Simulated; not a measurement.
Geometry optimisation, DFT PBE, scalar-relativistic, plane waves, PAW.

The input (input.yaml):

```yaml
crystal:
  lattice:
    - [6.7, 0.0, 0.0]
    - [-3.35, 5.80237, 0.0]
    - [0.0, 0.0, 16.15]
  atoms:
    - { symbol: Nb, position: [0.0, 0.0, 0.1594427] }
    - { symbol: S, position: [0.3333333, 0.1666667, 0.2569659] }
    - { symbol: S, position: [0.3333333, 0.1666667, 0.0619195] }
    - { symbol: Nb, position: [0.0, 0.5, 0.1594427] }
    - { symbol: S, position: [0.3333333, 0.6666667, 0.2569659] }
    - { symbol: S, position: [0.3333333, 0.6666667, 0.0619195] }
    - { symbol: Nb, position: [0.5, 0.0, 0.1594427] }
    - { symbol: S, position: [0.8333333, 0.1666667, 0.2569659] }
    - { symbol: S, position: [0.8333333, 0.1666667, 0.0619195] }
    - { symbol: Nb, position: [0.5, 0.5, 0.1594427] }
    - { symbol: S, position: [0.8333333, 0.6666667, 0.2569659] }
    - { symbol: S, position: [0.8333333, 0.6666667, 0.0619195] }
    - { symbol: "N", position: [0.6021192, 0.1854607, 0.3993808] }
    - { symbol: "N", position: [0.4039674, 0.0899629, 0.4055728] }
basis:
  ecutwfc: 420.0
kpoints:
  mp_grid: { grid: [3, 3, 1] }
hamiltonian:
  xc: pbe
scf:
  occupations: { method: fermi_dirac, width: 0.05 }
  lower_state_search: "off"
relax:
  f_tol: 0.03
  max_steps: 60
  adjacent_minimum: "off"
```

Launched with:

```bash
$ dft run input.yaml --threads 2 --pin off --max-ram 5120MiB --backend cpu --events-out ev --progress --plain --runs-dir out
```

Q: Where does it end, and by what steps?

A: The run converged. The force dipped under the threshold on the way, but the program's further checks kept it going. Limits of this set-up: coarse k mesh, slab without dipole correction, no dispersion correction for a molecule that may bind weakly. After 13 steps the energy has fallen by 0.750 eV; N13 moved furthest, 1.33 Å.

| step | energy less start (eV) | largest force component (eV/Å) | accepted |
| --- | --- | --- | --- |
| 0 | 0.0000 | 5.163 | yes |
| 1 | -0.4308 | 1.022 | yes |
| 2 | -0.5852 | 0.349 | yes |
| 3 | -0.6676 | 0.282 | yes |
| 4 | -0.7124 | 0.302 | yes |
| 5 | -0.7335 | 0.059 | yes |
| 6 | -0.7223 | 1.744 | no |
| 7 | -0.7408 | 0.036 | yes |
| 8 | -0.7451 | 0.057 | yes |
| 9 | -0.7475 | 0.060 | yes |
| 10 | -0.7495 | 0.028 | yes |
| 11 | -0.7495 | 0.027 | yes |
| 12 | -0.7500 | 0.013 | yes |
| 13 | -0.7502 | 0.013 | yes |

```xyz
14
Lattice="6.7000 0.0000 0.0000 -3.3500 5.8024 0.0000 0.0000 0.0000 16.1500" Properties=species:S:1:pos:R:3
Nb -0.078 -0.008 2.362
S 1.641 0.984 3.887
S 1.641 0.984 0.836
Nb -1.708 2.917 2.362
S -0.045 3.880 3.938
S -0.044 3.880 0.786
Nb 3.361 -0.008 2.362
S 4.991 0.996 3.938
S 4.991 0.996 0.786
Nb 1.641 2.969 2.362
S 3.326 3.879 3.937
S 3.327 3.879 0.787
N 3.475 1.112 7.777
N 2.751 0.281 7.781
```

The run took 2.4 min on 2 threads of Arm Neoverse V1, with other jobs on the host, peak memory 0.86 GiB.
